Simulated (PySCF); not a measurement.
The aim was a calculation of C6H4Cl, charge +1, singlet, at a GFN2-xTB geometry (a state made from the parent by changing its charge) with CCSD/STO-3G in PySCF.

PySCF was given this input:
```python
from pyscf import gto, scf, cc

mol = gto.Mole()
mol.atom = '''
    Cl    1.93825069    1.04882747    0.02645322
    C     0.45458217    0.24089651    0.00614659
    C     0.46445102   -1.19249117   -0.00999275
    C    -0.76461497   -1.66688391   -0.02461017
    C    -2.01873151   -1.25018804   -0.02933668
    C    -1.96135740    0.16892572   -0.01285265
    C    -0.78457867    0.88006295    0.00404910
    H     1.38960991   -1.74343539   -0.00926089
    H    -2.94210276   -1.79994508   -0.04250556
    H    -2.92020087    0.67064053   -0.01439491
    H    -0.81607190    1.96074060    0.01603603
'''
mol.basis = 'sto-3g'
mol.charge = 1
mol.verbose = 4
mol.build()

mf = scf.RHF(mol)
mf.max_cycle = 2
mf.kernel()

mycc = cc.CCSD(mf)
mycc.kernel()
print('E(CCSD) = %.10f' % mycc.e_tot)
mf.analyze()
```

Output, abridged:

```
MO #11  energy= -7.93444612795201  occ= 2
MO #12  energy= -1.51068696473859  occ= 2
MO #13  energy= -1.36094614725998  occ= 2
MO #14  energy= -1.30518390560334  occ= 2
MO #15  energy= -1.21192442824507  occ= 2
MO #16  energy= -1.08572475262521  occ= 2
MO #17  energy= -1.04292625326892  occ= 2
MO #18  energy= -0.953012464593987 occ= 2
MO #19  energy= -0.926366826255456 occ= 2
MO #20  energy= -0.856036003789992 occ= 2
MO #21  energy= -0.847425634195324 occ= 2
MO #22  energy= -0.811244839070093 occ= 2
MO #23  energy= -0.749862029784897 occ= 2
MO #24  energy= -0.689206591763    occ= 2
MO #25  energy= -0.680776567171711 occ= 2
MO #26  energy= -0.620939995453818 occ= 2
MO #27  energy= -0.538041482302417 occ= 2
MO #28  energy= -0.516062460349016 occ= 2
MO #29  energy= -0.273610171507386 occ= 0
MO #30  energy= -0.0974158491787838 occ= 0
MO #31  energy= -0.0666173525862117 occ= 0
MO #32  energy= 0.16230238155522   occ= 0
MO #33  energy= 0.162850853019469  occ= 0
MO #34  energy= 0.272105536320589  occ= 0
MO #35  energy= 0.351394412746337  occ= 0
MO #36  energy= 0.362274790226946  occ= 0
 ** Mulliken pop on meta-lowdin orthogonal AOs  **
 ** Mulliken pop  **
 ** Mulliken atomic charges  **
charge of    0Cl =      0.08708
charge of    1C =     -0.00238
charge of    2C =     -0.03485
charge of    3C =      0.28265
charge of    4C =     -0.01132
charge of    5C =      0.07147
charge of    6C =      0.05356
charge of    7H =      0.16643
charge of    8H =      0.15707
charge of    9H =      0.12445
charge of   10H =      0.10584

WARN: System has nonzero charge 1; the dipole moment is origin-dependent.
Location of origin: [0. 0. 0.]

Dipole moment(X, Y, Z, Debye): -5.00972, -3.49345, -0.07722
```

What went wrong, and how is it mended?

The correlated step ran on an unconverged SCF. The run doesn't converge: `SCF not converged.`. Mend: converge the SCF first.
```diff
 mf = scf.RHF(mol)
-mf.max_cycle = 2
 mf.kernel()
```
The mended run converges to -681.38981 Eh.
